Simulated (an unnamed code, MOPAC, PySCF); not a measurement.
Species: fluoro(trimethyl)germane, C$_{3}$H$_{9}$FGe (charge 0, singlet). SMILES: [CH3][Ge]([CH3])([CH3])[F]
Geometry from a B3LYP-D3(BJ)/def2-TZVP (unnamed code) optimisation:
```xyz
14

C      1.6029    -0.9233    -0.6459
Ge    -0.0031    -0.0035    -0.0178
C     -1.6031    -1.1255    -0.0492
C     -0.2671     1.7487    -0.8424
F      0.2947     0.3310     1.6956
H      1.5091    -1.1718    -1.7041
H      1.7514    -1.8439    -0.0822
H      2.4759    -0.2851    -0.5124
H     -2.4408    -0.5952     0.4027
H     -1.4266    -2.0444     0.5093
H     -1.8653    -1.3846    -1.0761
H     -1.1165     2.2540    -0.3836
H     -0.4591     1.6407    -1.9110
H      0.6223     2.3636    -0.7072
```
Charge 0, spin multiplicity 1.

Unscaled harmonic wavenumbers (cm⁻¹) in rising order, each level at the stationary point that it reaches from this structure (no distance between atoms moves by over 0.3 Å); the order of modes can differ between levels, and a negative number is imaginary. B3LYP-D3(BJ)/def2-TZVP (PySCF, at the structure above): 100, 114, 114, 164, 165, 177, 212, 212, 562, 612, 612, 650, 716, 763, 763, 845, 845, 845, 1272, 1272, 1280, 1454, 1460, 1460, 1465, 1465, 1474, 3042, 3042, 3044, 3118, 3118, 3120, 3129, 3130, 3130.

PM3 (MOPAC): 87, 87, 98, 163, 163, 176, 201, 201, 593, 593, 594, 758, 834, 853, 853, 878, 882, 882, 1306, 1306, 1333, 1395, 1396, 1396, 1399, 1399, 1399, 3167, 3167, 3167, 3168, 3168, 3168, 3246, 3246, 3247. Zero-point energy 71.4 against 70.0 kcal/mol; where all levels lie over 400 cm⁻¹, the wavenumbers are on average 1.028 times those of B3LYP-D3(BJ)/def2-TZVP.

PM7 (MOPAC): 21, 44, 44, 162, 162, 174, 211, 211, 486, 554, 554, 603, 765, 781, 781, 826, 826, 826, 1272, 1272, 1278, 1286, 1286, 1289, 1289, 1290, 1297, 2674, 2676, 2676, 2678, 2678, 2682, 2764, 2764, 2770. Zero-point energy 62.8 against 70.0 kcal/mol; where all levels lie over 400 cm⁻¹, the wavenumbers are on average 0.922 times those of B3LYP-D3(BJ)/def2-TZVP.

HF/6-31G* with LANL2DZ past Ar (unnamed code): 120, 133, 133, 179, 179, 201, 238, 238, 586, 635, 635, 722, 789, 843, 843, 932, 932, 936, 1435, 1435, 1450, 1595, 1602, 1602, 1606, 1606, 1617, 3205, 3205, 3208, 3279, 3279, 3281, 3290, 3291, 3291. Zero-point energy 75.1 against 70.0 kcal/mol; where all levels lie over 400 cm⁻¹, the wavenumbers are on average 1.082 times those of B3LYP-D3(BJ)/def2-TZVP.

B3LYP/6-31G* with LANL2DZ past Ar (unnamed code): 121, 134, 135, 168, 169, 192, 223, 223, 554, 601, 601, 671, 736, 785, 785, 871, 871, 877, 1322, 1322, 1336, 1487, 1495, 1495, 1500, 1500, 1512, 3059, 3059, 3061, 3135, 3135, 3137, 3146, 3147, 3147. Zero-point energy 71.1 against 70.0 kcal/mol; where all levels lie over 400 cm⁻¹, the wavenumbers are on average 1.017 times those of B3LYP-D3(BJ)/def2-TZVP.
